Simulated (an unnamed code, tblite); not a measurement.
Spin states of MoCpCl2(py) (C₁₀H₁₀Cl₂MoN), formally d³, each relaxed with r2SCAN-D4/def2-SVP in the unnamed code. Electronic energies in the gas phase.

In the def2 sets Mo takes a core potential; there is no spin–orbit coupling. The xTB rows come from tblite. HSE06 is defined as in plane-wave codes, on full-range PBE exchange. Correlated methods freeze 21 core orbitals; core or outer-core shells of Mo are correlated, in sets that lack core-valence functions. Single mean-field runs in def2-TZVP are fitted with def2-universal-jkfit.

Doublet geometry:

| atom | x (Å) | y (Å) | z (Å) |
| --- | --- | --- | --- |
| Mo1 | 0.047 | 1.293 | 0.749 |
| C2 | 1.955 | 0.804 | -0.165 |
| C3 | 2.161 | 1.947 | 0.707 |
| C4 | 1.487 | 3.082 | 0.150 |
| C5 | 0.845 | 2.657 | -1.035 |
| C6 | 1.112 | 1.275 | -1.247 |
| H7 | 2.446 | -0.167 | -0.106 |
| H8 | 2.744 | 1.946 | 1.628 |
| H9 | 1.432 | 4.079 | 0.586 |
| H10 | 0.170 | 3.266 | -1.637 |
| H11 | 0.763 | 0.681 | -2.092 |
| Cl12 | -2.080 | 2.103 | 0.063 |
| Cl13 | 0.190 | 0.810 | 3.039 |
| N14 | -0.778 | -0.676 | 0.387 |
| C15 | -0.499 | -1.749 | 1.167 |
| C16 | -0.848 | -3.046 | 0.811 |
| C17 | -1.503 | -3.273 | -0.405 |
| C18 | -1.803 | -2.170 | -1.204 |
| C19 | -1.445 | -0.895 | -0.773 |
| H20 | 0.019 | -1.530 | 2.103 |
| H21 | -0.600 | -3.868 | 1.487 |
| H22 | -1.777 | -4.284 | -0.715 |
| H23 | -2.326 | -2.282 | -2.157 |
| H24 | -1.712 | -0.002 | -1.342 |

Quartet geometry:

Cartesian coordinates in Å:
```
Mo 0.4746 0.7537 1.0902
C -1.7576 1.2372 0.6085
C -1.1034 2.4704 0.8899
C -0.6649 2.4307 2.2534
C -1.0590 1.1777 2.8042
C -1.7415 0.4342 1.7946
H -2.1958 0.9515 -0.3496
H -0.9389 3.2892 0.1891
H -0.1049 3.2121 2.7682
H -0.8386 0.8266 3.8127
H -2.1712 -0.5617 1.9099
Cl 1.7260 -0.7688 2.4284
Cl 2.2934 2.0501 0.2588
N 0.7042 -0.6049 -0.6067
C 0.9506 -0.1307 -1.8477
C 0.9674 -0.9595 -2.9659
C 0.7279 -2.3268 -2.8042
C 0.4934 -2.8168 -1.5169
C 0.4947 -1.9298 -0.4441
H 1.1630 0.9408 -1.9113
H 1.1749 -0.5300 -3.9490
H 0.7342 -3.0008 -3.6656
H 0.3193 -3.8803 -1.3348
H 0.3523 -2.2643 0.5878
```

Run but left out: HF/def2-TZVP, B2PLYP/def2-TZVP, MP2/def2-TZVP (doublet: ⟨S²⟩ 1.05 to 1.88, where a pure state has 0.75).

Only these spin states were relaxed.

Problem. Estimate which spin state lies lowest at each of these levels, and by how much: GFN1-xTB; GFN2-xTB; PBE-D4/def2-TZVP; r2SCAN-D4/def2-TZVP; PBE0-D4/def2-TZVP; HSE06-D4/def2-TZVP; CAM-B3LYP-D4/def2-TZVP; RPA@PBE/def2-TZVP.

Solution. 
```json
{"level": "GFN1-xTB", "quartet − doublet (kJ/mol)": "64.6", "lowest of these": "doublet", "remarks": "–"}
{"level": "GFN2-xTB", "quartet − doublet (kJ/mol)": "48.2", "lowest of these": "doublet", "remarks": "–"}
{"level": "PBE-D4/def2-TZVP", "quartet − doublet (kJ/mol)": "-12.6", "lowest of these": "quartet", "remarks": "–"}
{"level": "r2SCAN-D4/def2-TZVP", "quartet − doublet (kJ/mol)": "-38.6", "lowest of these": "quartet", "remarks": "spin-contaminated (⟨S²⟩ 0.83) (doublet)"}
{"level": "PBE0-D4/def2-TZVP", "quartet − doublet (kJ/mol)": "-38.5", "lowest of these": "quartet", "remarks": "–"}
{"level": "HSE06-D4/def2-TZVP", "quartet − doublet (kJ/mol)": "-38.4", "lowest of these": "quartet", "remarks": "–"}
{"level": "CAM-B3LYP-D4/def2-TZVP", "quartet − doublet (kJ/mol)": "-41.9", "lowest of these": "quartet", "remarks": "–"}
{"level": "RPA@PBE/def2-TZVP", "quartet − doublet (kJ/mol)": "-19.1", "lowest of these": "quartet", "remarks": "–"}
```

Change of the quartet − doublet gap on mixing in exact exchange, in kJ/mol: PBE to PBE0 (25 % exact exchange) -25.9. The xTB methods have no term that favours high spin, so they put low spin too low.

```json
{"state": "doublet", "donor atoms": "8", "mean metal–ligand distance (Å)": "2.286", "range (Å)": "2.17–2.38", "Mulliken spin on the metal (PBE0)": "0.98"}
{"state": "quartet", "donor atoms": "8", "mean metal–ligand distance (Å)": "2.331", "range (Å)": "2.19–2.38", "Mulliken spin on the metal (PBE0)": "2.81"}
```

⟨S²⟩ at PBE0-D4/def2-TZVP: doublet 0.81 (pure 0.75), quartet 3.77 (pure 3.75).

Timing (inputs of 24 atoms), wall time on AMD EPYC 7R13, plus one NVIDIA H100 GPU for 14 of the runs. For example: PBE-D4/def2-TZVP single point in the unnamed code (2 runs), 9.5 to 14 s each on one NVIDIA H100 GPU, with 2 threads; r2SCAN-D4/def2-TZVP single point in the unnamed code (2 runs), 15 s each on one NVIDIA H100 GPU, with 2 threads; PBE0-D4/def2-TZVP single point in the unnamed code (2 runs), 15 s each on one NVIDIA H100 GPU, with 2 threads; CAM-B3LYP-D4/def2-TZVP single point in the unnamed code (2 runs), 15 to 18 s each on one NVIDIA H100 GPU, with 2 threads; r2SCAN-D4/def2-SVP relaxation in the unnamed code (2 runs), 42 to 73 s each on one NVIDIA H100 GPU, with 2 threads. The times give a sense of scale, and aren't a controlled comparison. The hosts and some GPUs were shared, and the unnamed code was a development build.
